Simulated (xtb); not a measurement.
aminoborane (H$_{4}$BN), singlet, geometry from GFN2-xTB, atoms displaced at random by about 0.06 Å a coordinate; GFN2-xTB run with xtb 6.7.1.

This input is right and runs as meant.

xtb was given this input:
```
$ xtb mol.xyz --gfn 2 --chrg 0 --uhf 0 --ohess --json

# file mol.xyz
6

B     -0.77073248     0.07592451    -0.03051896
N      0.76693646     0.04527010     0.02713983
H     -1.42559161    -0.93284713    -0.08761639
H     -1.29029564     1.12066707     0.07089160
H      1.29458915     0.79445626    -0.03285285
H      1.07842232    -0.91931272    -0.03145307
```

It converges to -6.21414 Eh.

Edit:
```diff
-$ xtb mol.xyz --gfn 2 --chrg 0 --uhf 0 --ohess --json
+$ xtb mol.xyz --gfn 3 --chrg 0 --uhf 0 --ohess --json
```

What happens when this is run?

--gfn 3 names no method. The program accepts it and gives the same energy as the correct input, -6.21414 Eh, so here the slip does no harm.

Edit:
```diff
-$ xtb mol.xyz --gfn 2 --chrg 0 --uhf 0 --ohess --json
+$ xtb mol.xyz --gfn 2 --chrg 0 --uhf 0 --ohess --gnf2 --json
```

What does the program do after this edit?

An option is misspelt. The program ignores the option; the run is otherwise unchanged.

Edit:
```diff
-$ xtb mol.xyz --gfn 2 --chrg 0 --uhf 0 --ohess --json
+$ xtb mol.xyz --gfn 2 --chrg 0 --uhf 0 --ohess --alpb df --json
```

What does the program do after this edit?

The solvent name is misspelt. The program stops before any SCF cycle: `-1- solv_model_loadInternalParam: solvent: 'df' is not parametrized`.
